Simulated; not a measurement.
Reactions of `[NH2][Al]([F])[Br]`.

Program: an electronic-structure code. Geometries: PBE0-D4/def2-TZVP. ΔE: electronic, gas phase. CCSD(T)/CBS is the MP2 limit (def2-TZVPP, def2-QZVPP) plus CCSD(T) − MP2 in def2-TZVPP, frozen cores. This one scheme is used for every species. For Br outer-core shells are correlated without core-valence functions, which leaves a few kJ/mol of doubt a bond. Scalar relativity is left out up to krypton. Each species was taken in one conformer, which may not be the lowest. Close contacts that the SMILES don't draw, and that count in the energies: O···B 1.68 Å in `BCO`.

(1) Order these by ΔE at CCSD(T)/CBS, lowest first. (An estimate is asked.)
A. `[NH2][Al]([F])[Br]` + `N[Si]F` → `[NH2][Al]([F])[F]` + `N[Si]Br`
B. `[NH2][Al]([F])[Br]` + H₂O → `[OH][Al]([F])[Br]` + NH₃
C. `[NH2][Al]([F])[Br]` + `N[SiH3]` → `[NH2][Al]([F])[NH][SiH3]` + HBr
D. `[NH2][Al]([F])[Br]` + `BCO` → `[NH2][AlH][Br]` + `OCBF`
E. `[NH2][Al]([F])[Br]` + `B1CN1` → `[F][AlH][Br]` + `NC1BN1`

Largest T1 diagnostic: 0.014, for `N[Si]F`.

## Answers

(1) B (-0.39 eV), A (+0.14 eV), D (+0.35 eV), C (+0.62 eV), E (+1.53 eV).

Wall times of runs on species here (2 to 11 atoms): PBE0-D4/def2-TZVPP single point (16 runs), 0.2 to 3 s each; PBE0-D4/def2-TZVP vibrational analysis (13 runs), 0.8 to 84 s each. They ran on 2 to 4 threads of various AMD EPYC, Arm Neoverse and Intel Xeon processors (where recorded). Some hosts were shared, and the program was a development build.
